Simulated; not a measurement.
Values are calculated unless marked as measured or tabulated.
Isoelectronic series with 1 electrons, each ion in its NIST ground configuration. Level of theory: scalar-relativistic Kohn-Sham, LDA (Slater exchange, Perdew-Wang correlation), spin-unpolarised, spherical densities, finite nucleus; Fermi nuclear charge, rms radius of each element as measured or else 0.836 A^(1/3) + 0.57 fm (a radial shooting solver on a logarithmic mesh with Libxc functionals). Total energies (hartree) and orbital eigenvalues (hartree):

ion     configuration  E (hartree)         1s
Ce57+             1s1   -1758.7394  -1743.743
Dy65+             1s1   -2314.0159  -2296.543
W73+              1s1   -2964.2419  -2944.089
Pb81+             1s1   -3721.3428  -3698.242
Th89+             1s1   -4601.3754  -4574.972
Cf97+             1s1   -5627.5034  -5597.304
Sg105+            1s1   -6831.9325  -6797.238

Time and hardware: 7 timed runs behind this needed 0.01 s of wall time each, on one thread (processor not recorded).
